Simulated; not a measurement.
Input:

Input:
```yaml
crystal:
  periodic: [false, false, false]
  atoms:
    - {symbol: Rb, position_ang: [-0.00000000, -0.00000000, -0.67636361]}
    - {symbol: F, position_ang: [0.00000000, 0.00000000, 2.78060594]}
basis:
  gaussian:
    orbitals: def2-TZVPD
hamiltonian:
  xc: {name: CAM-B3LYP}
total_charge: 1
magnetization: {spin_polarized: true, initial_magnetization: 1}
output: {forces: true}
```

Question: Which total energy does the run end on?

Answer: -123.65417 Eh (CAM-B3LYP/def2-TZVPD). The basis has 73 functions.
